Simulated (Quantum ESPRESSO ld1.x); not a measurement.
Fm4+, 96 electrons, occupied as [Rn] 5f10. All-electron calculation, Dirac Kohn-Sham, BP86, spin-unpolarised, spherical densities, point nucleus; open shells are shared between the two j in proportion to 2j + 1. Program: ld1.x of Quantum ESPRESSO 7.5.

Normalised radial functions P(r) = r R(r) (large component), r in bohr:

| r | 5d3/2 | 6p1/2 |
|---|---|---|
| 0.001397 | 0.0003 | 0.0255 |
| 0.001864 | 0.0005 | 0.0327 |
| 0.002506 | 0.0009 | 0.0427 |
| 0.003342 | 0.0017 | 0.0556 |
| 0.004493 | 0.0034 | 0.0733 |
| 0.005993 | 0.0065 | 0.0956 |
| 0.008057 | 0.0129 | 0.1241 |
| 0.01075 | 0.0250 | 0.1556 |
| 0.01433 | 0.0476 | 0.1857 |
| 0.01927 | 0.0898 | 0.2036 |
| 0.0257 | 0.1595 | 0.1895 |
| 0.03456 | 0.2691 | 0.1197 |
| 0.04609 | 0.4065 | -0.0121 |
| 0.06197 | 0.5350 | -0.1801 |
| 0.08265 | 0.5499 | -0.2784 |
| 0.1111 | 0.3232 | -0.1833 |
| 0.1482 | -0.1589 | 0.1116 |
| 0.1993 | -0.6754 | 0.3749 |
| 0.2658 | -0.7360 | 0.2470 |
| 0.3573 | -0.0821 | -0.2621 |
| 0.4766 | 0.8638 | -0.5632 |
| 0.6407 | 1.3758 | -0.1755 |
| 0.8546 | 1.1387 | 0.5830 |
| 1.149 | 0.5768 | 1.0235 |
| 1.532 | 0.1872 | 0.8778 |
| 2.06 | 0.0341 | 0.4569 |
| 2.748 | 0.0033 | 0.1466 |
| 3.694 | 0.0001 | 0.0243 |
| 4.927 | 0.0000 | 0.0020 |

5d3/2: eigenvalue -192.99 eV, 2 radial nodes at r = 0.136, 0.367 bohr, <r> = 0.725 bohr, 90 % of the charge inside 1.05 bohr. 6p1/2: eigenvalue -80.488 eV, 4 radial nodes at r = 0.0451, 0.135, 0.310, 0.687 bohr, <r> = 1.34 bohr, 90 % of the charge inside 1.92 bohr.

Timing: the run behind this took 1 s on one thread (processor not recorded).
